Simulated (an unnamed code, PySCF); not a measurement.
Reaction R1 → P1, each structure at its B3LYP-D3(BJ)/def2-TZVP stationary point, reached from a drawn start; harmonic modes at that level show minima.
R1, Ge2H8O2 (SMILES O.[GeH3][O][GeH3]) (charge 0, multiplicity 1):
```xyz
12

O     -0.097     0.304    -0.103
Ge    -1.555     0.034     0.911
H     -1.245    -1.072     1.935
H     -2.654    -0.379    -0.072
H     -1.888     1.356     1.628
Ge     1.524     0.842     0.451
H      1.362     2.206     1.148
H      2.368     0.946    -0.824
H      2.082    -0.204     1.433
O      0.143    -1.709    -2.087
H      0.036    -0.967    -1.467
H     -0.076    -1.354    -2.953
```
P1, Ge2H8O2 (SMILES [OH][GeH3].[OH][GeH3]) (charge 0, multiplicity 1, Z-matrix in Å and degrees):
```
O
H 1 0.9726
Ge 1 1.7858 2 111.57
H 3 1.5349 1 104.92 2 178.10
H 3 1.5433 4 110.95 1 -119.46
H 3 1.5447 4 110.79 5 -121.70
O 2 1.8711 1 161.99 3 -83.20
H 7 0.9623 2 118.75 1 -147.44
Ge 7 1.8117 8 113.50 2 -123.40
H 9 1.5283 7 103.55 8 -174.46
H 9 1.5371 10 112.67 7 117.83
H 9 1.5397 10 112.34 11 125.89
```

P less R. No zero-point or thermal terms; no spin–orbit coupling. One arrangement of each flexible species, with no search for the lowest. No counterpoise correction.

Cores are frozen in the correlated methods. In cc and def2 sets filled d and f shells under p-block atoms count as core.

Run with the unnamed code; PySCF for the D3/D4 terms. Each number belongs to the level named beside it.

Question: One of these levels gives 98.1 meV for the reaction energy. Which one is it?
(A) CCSD/aug-cc-pVTZ
(B) BLYP/def2-TZVPPD
(C) B3LYP-D3(BJ)/def2-TZVPPD

Answer: C, B3LYP-D3(BJ)/def2-TZVPPD. The others give 64.0 (BLYP/def2-TZVPPD), 112.7 (CCSD/aug-cc-pVTZ)
